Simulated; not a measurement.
Isomers of C₃H₉AlSi, relaxed with PBE0-D4/def2-TZVP; electronic energies, one conformer each and not always the lowest. Functionals use def2-TZVPP; CBS adds triple-zeta CCSD(T) − MP2 to the MP2 limit of def2-TZVPP and def2-QZVPP.

(1) Order them by energy at frozen-core CCSD(T)/CBS, lowest first. (Best estimate.)
A. `C[Si]1([AlH2])CC1`
B. `C/[C]([AlH2])=C\[SiH3]`
C. `C[C@H]1[AlH][Si@@H]1C`
D. `C=[CH][Al]([CH3])[SiH3]`
E. `[CH3][Al]1[CH2]C[SiH2]1`
F. `CC1[CH2][AlH][SiH2]1`

(2) How do B3LYP, B2PLYP, MP2/CBS(def2), HF/CBS(def2) place them (kcal/mol, against `[CH3][Al]1[CH2]C[SiH2]1`)? (Estimate.)

Answers

(1) E (0.0 kcal/mol), D (4.0 kcal/mol), F (11.1 kcal/mol), A (12.5 kcal/mol), B (16.8 kcal/mol), C (19.3 kcal/mol).

(2) Computed: 
| isomer | B3LYP | B2PLYP | MP2/CBS(def2) | HF/CBS(def2) |
| --- | --- | --- | --- | --- |
| `C=[CH][Al]([CH3])[SiH3]` | 1.1 | 2.7 | 7.2 | -4.5 |
| `C[Si]1([AlH2])CC1` | 11.9 | 12.1 | 12.2 | 12.0 |
| `C/[C]([AlH2])=C\[SiH3]` | 14.8 | 15.3 | 18.1 | 6.7 |
| `C[C@H]1[AlH][Si@@H]1C` | 19.3 | 19.3 | 19.2 | 20.1 |
| `CC1[CH2][AlH][SiH2]1` | 12.7 | 12.0 | 11.3 | 10.7 |

B3LYP here is the variant with VWN-RPA as its local correlation; programs differ in this.

Wall times of runs on species here (14 atoms): PBE0-D4/def2-TZVPP single point (6 runs), 3.6 to 4.9 s each; CCSD(T)/def2-TZVPP single point (6 runs), 11 to 16 min each. They ran on 4 threads of Arm Neoverse V1 or Arm Neoverse V2. The hosts were shared, so the times are rough. The program was a development build.
